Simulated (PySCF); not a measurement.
What settings do to a single point of [Th(C7H7)Cl2]−

The sound run of [Th(C7H7)Cl2]− (singlet) uses PySCF 2.14.0, RKS r2SCAN, Th Stuttgart RSC 1997 with ECP60, C def2-SVP, H def2-SVP, Cl def2-SVP; non-relativistic Hamiltonian with scalar-relativistic core potentials where named; density fitting; no spin-orbit coupling, grid (50, 194), threshold 1e-8 Eh and 55 cycles, at the relaxed geometry:

```xyz
17

Th    0.0007    0.0000   -0.0862
C     1.6432    0.0000    1.9706
C     1.0325    1.2885    1.9106
C    -0.3710    1.6143    1.8806
C    -1.4835    0.7123    1.9519
C    -1.4835   -0.7123    1.9519
C    -0.3710   -1.6143    1.8806
C     1.0325   -1.2885    1.9106
H     2.7333    0.0000    1.8565
H     1.7183    2.1386    1.8243
H    -0.6162    2.6800    1.8210
H    -2.4690    1.1792    1.8431
H    -2.4690   -1.1792    1.8431
H    -0.6162   -2.6800    1.8210
H     1.7183   -2.1386    1.8243
Cl    2.0036    0.0000   -1.9377
Cl   -2.0029    0.0000   -1.9368
```

There Th1 has a Mulliken charge of 0.08 e and the dipole about the centre of mass is 0.35 D. Each run below changes one thing and starts from free metal ions and neutral atoms unless it says otherwise; with 55 cycles, smearing, a level shift and second-order steps follow where DIIS fails, and their cycles count. Energy shifts count from the sound run. On f atoms grids over 110 angular points are at least (60, 302).

```tsv
change	outcome	cycles	energy shift (eV)	largest force component (eV/Å)	charge on Th1 (e)	dipole about the centre of mass (D)
threshold 1e-06	converged	10	0.0000	0.02	0.08	0.34
C2 put 0.8 Å from Th1, limit 97 cycles	not converged	97	–	–	–	–
grid (30, 86)	converged	12	-0.21	0.15	0.09	0.37
```

Problem. How does the run with this change end: start from a density of up to 30 smeared cycles (not counted)?

Solution. outcome converged, cycles 10, energy shift (eV) 0.0000, largest force component (eV/Å) 0.02, charge on Th1 (e) 0.08, dipole about the centre of mass (D) 0.35.

Forces carry noise of the integration grid, about 0.01 to 0.03 eV/Å.

No frequency check is given that shows the relaxed geometry to be a minimum.

Timing: 6 timed runs behind this (inputs of 17 atoms; 1 unconverged or failed) lasted 36 s to 6.1 min of wall time each (median 61 s), on 4 threads of Arm Neoverse N1. The hosts were shared with other jobs, which can slow a run.
